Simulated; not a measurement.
```yaml
crystal:
  periodic: [false, false, false]
  atoms:
    - {symbol: C, position_ang: [-1.329050, -0.846141, 0.390530]}
    - {symbol: S, position_ang: [-0.718060, 0.835923, -0.058420]}
    - {symbol: C, position_ang: [-2.226641, 1.799661, 0.340194]}
    - {symbol: C, position_ang: [-2.821588, 1.871701, 1.606998]}
    - {symbol: C, position_ang: [-3.956709, 2.568999, 1.668523]}
    - {symbol: C, position_ang: [-4.582466, 3.252260, 0.599434]}
    - {symbol: C, position_ang: [-3.974260, 3.098604, -0.663868]}
    - {symbol: C, position_ang: [-2.777750, 2.386629, -0.848092]}
    - {symbol: C, position_ang: [0.365692, 1.342909, 1.402885]}
    - {symbol: C, position_ang: [0.428801, 2.720527, 1.565802]}
    - {symbol: C, position_ang: [1.195248, 3.203788, 2.584769]}
    - {symbol: C, position_ang: [1.940155, 2.279183, 3.349144]}
    - {symbol: C, position_ang: [1.773899, 0.898212, 3.183703]}
    - {symbol: C, position_ang: [1.024875, 0.417713, 2.129047]}
    - {symbol: H, position_ang: [-1.896066, -0.808204, 1.350970]}
    - {symbol: H, position_ang: [-0.436249, -1.520880, 0.471192]}
    - {symbol: H, position_ang: [-1.938975, -1.157872, -0.488664]}
    - {symbol: H, position_ang: [-2.292420, 1.419432, 2.497254]}
    - {symbol: H, position_ang: [-4.373020, 2.704502, 2.675075]}
    - {symbol: H, position_ang: [-5.488423, 3.753987, 0.767128]}
    - {symbol: H, position_ang: [-4.450293, 3.565605, -1.547931]}
    - {symbol: H, position_ang: [-2.311480, 2.249174, -1.856646]}
    - {symbol: H, position_ang: [-0.162202, 3.387782, 0.868220]}
    - {symbol: H, position_ang: [1.351168, 4.264631, 2.767698]}
    - {symbol: H, position_ang: [2.527430, 2.655833, 4.237490]}
    - {symbol: H, position_ang: [2.379139, 0.228340, 3.800495]}
    - {symbol: H, position_ang: [0.953015, -0.686020, 1.932592]}
    - {symbol: O, position_ang: [1.265641, -2.310702, 0.644489]}
    - {symbol: S, position_ang: [2.064203, -1.649652, -0.331160]}
    - {symbol: O, position_ang: [3.527404, -1.421414, 0.034421]}
    - {symbol: O, position_ang: [1.368858, -0.372880, -0.861519]}
    - {symbol: C, position_ang: [2.085444, -2.649126, -1.831344]}
    - {symbol: C, position_ang: [3.295300, -3.249473, -2.255642]}
    - {symbol: C, position_ang: [3.378217, -4.055410, -3.408826]}
    - {symbol: C, position_ang: [2.144614, -4.368804, -4.052682]}
    - {symbol: F, position_ang: [2.261696, -5.104057, -5.150555]}
    - {symbol: C, position_ang: [0.890781, -3.908745, -3.576024]}
    - {symbol: C, position_ang: [0.947133, -3.067432, -2.479434]}
    - {symbol: F, position_ang: [-0.222167, -2.563441, -1.992841]}
    - {symbol: H, position_ang: [4.221300, -2.886402, -1.723152]}
    - {symbol: H, position_ang: [4.382089, -4.391784, -3.755312]}
    - {symbol: H, position_ang: [0.070122, -4.131771, -4.058314]}
basis:
  gaussian: {orbitals: STO-3G}
total_charge: 1
magnetization: {spin_polarized: true, initial_magnetization: 1}
hamiltonian: {xc: {name: BHLYP}, dispersion: d3bjatm}
accuracy: high
scf: {omitted_lower_state_checks: [starts]}
output: {forces: true}
```

```sh
$ dft run in.yaml --threads 2 --pin off --events-out ev --progress --plain --max-ram 32768MiB --backend cuda --devices 0, --max-vram 18GiB
```

It prints (some lines left out):

```
Functional definition: BHLYP
3884 factors; integrals over basis functions are off by at most 5.4e-8 eV
mean field evaluation 1: about -52507.2947 eV, gradient 4.8e1 eV
mean field evaluation 2: about -52314.3649 eV, gradient 1.3e2 eV
mean field evaluation 4: about -52522.2610 eV, gradient 1.4e1 eV
mean field evaluation 8: about -52526.5484 eV, gradient 7.0e0 eV
mean field evaluation 16: about -52527.7034 eV, gradient 3.8e-1 eV
mean field evaluation 32: about -52527.8103 eV, gradient 9.1e-8 eV
mean field -52527.81027442 eV, -1930.3614229562 hartree, gradient 3.9e-8 eV, S^2 0.766698; 0 other end points of the search recorded, 0 dependent functions left out
reference -52527.81033087 eV, -1930.3614250307 hartree; 102, 101 occupied and 52, 53 virtual orbitals, 3884 factors
Total energy: -52530.11521232 eV, -1930.4461278616 hartree
Atom 0 force     0.201448    -0.529731    -0.157978 eV/Å
Atom 1 force    -0.092800     0.470731     1.815648 eV/Å
Atom 2 force     0.198308     0.083057    -2.928359 eV/Å
Atom 3 force     4.135554    -2.100578    -0.390301 eV/Å
Atom 4 force    -3.638676     2.753928     2.058509 eV/Å
Atom 5 force     3.297760    -2.658891    -0.769959 eV/Å
Atom 6 force    -0.984289     0.974775    -0.786025 eV/Å
Atom 7 force     0.086078    -0.648813     1.811277 eV/Å
Atom 8 force    -2.288963     0.324729    -3.093051 eV/Å
Atom 9 force    -1.699664     1.136274    -1.800306 eV/Å
Atom 10 force     1.821809    -0.002979     0.956218 eV/Å
Atom 11 force    -0.274138     0.431287     2.106896 eV/Å
Atom 12 force     1.917637     0.866243     0.643329 eV/Å
Atom 13 force     0.057761    -2.914170     0.540602 eV/Å
Atom 14 force     0.356946    -0.032925    -0.995135 eV/Å
Atom 15 force    -0.254357     0.194463     0.136338 eV/Å
Atom 16 force     0.185781     0.145320     0.982394 eV/Å
Atom 17 force    -1.052037     0.631515    -1.155741 eV/Å
Atom 18 force    -0.257137    -0.110372    -0.332608 eV/Å
Atom 19 force    -1.625958     1.142131     0.079407 eV/Å
Atom 20 force     0.295455    -0.250836     0.525451 eV/Å
Atom 21 force    -0.460824     0.229183     1.174984 eV/Å
Atom 22 force     0.923614    -0.849548     1.166338 eV/Å
Atom 23 force    -0.299322     0.139067    -0.079304 eV/Å
Atom 24 force    -0.528773    -0.505124    -1.415132 eV/Å
Atom 25 force    -0.333385    -0.071755    -0.014559 eV/Å
Atom 26 force     0.110693     1.050383     0.086688 eV/Å
Atom 27 force    -7.897840    -4.813029     8.717636 eV/Å
Atom 28 force     6.520862    -3.681370    -5.111404 eV/Å
Atom 29 force     5.124106     1.593884     1.106139 eV/Å
Atom 30 force    -3.512172     7.789330    -3.235086 eV/Å
Atom 31 force     2.370472    -2.534608    -2.192327 eV/Å
Atom 32 force     1.150644     1.538367     0.090098 eV/Å
Atom 33 force    -0.120878     0.912586     1.674229 eV/Å
Atom 34 force     0.929887     0.481712     0.795123 eV/Å
Atom 35 force    -0.557426    -0.937302    -1.344921 eV/Å
Atom 36 force     7.059307     0.835463     2.127043 eV/Å
Atom 37 force    -2.514136     0.886733     0.635745 eV/Å
Atom 38 force    -0.593904     0.162715     0.033909 eV/Å
Atom 39 force    -0.942570    -0.737668    -0.566311 eV/Å
Atom 40 force    -1.221185     0.047542     0.045890 eV/Å
Atom 41 force    -5.593687    -1.441718    -2.941386 eV/Å
Dipole moment:    -0.979596     1.063127     0.334457 e Å
Checks for a lower state left out: starts
```

Run time 15 s (2 threads of AMD EPYC 7R13 on a shared host and a share (18 GiB) of an NVIDIA H100 80GB HBM3), peak host memory 2 GiB.

The dipole of an ion depends on the origin.
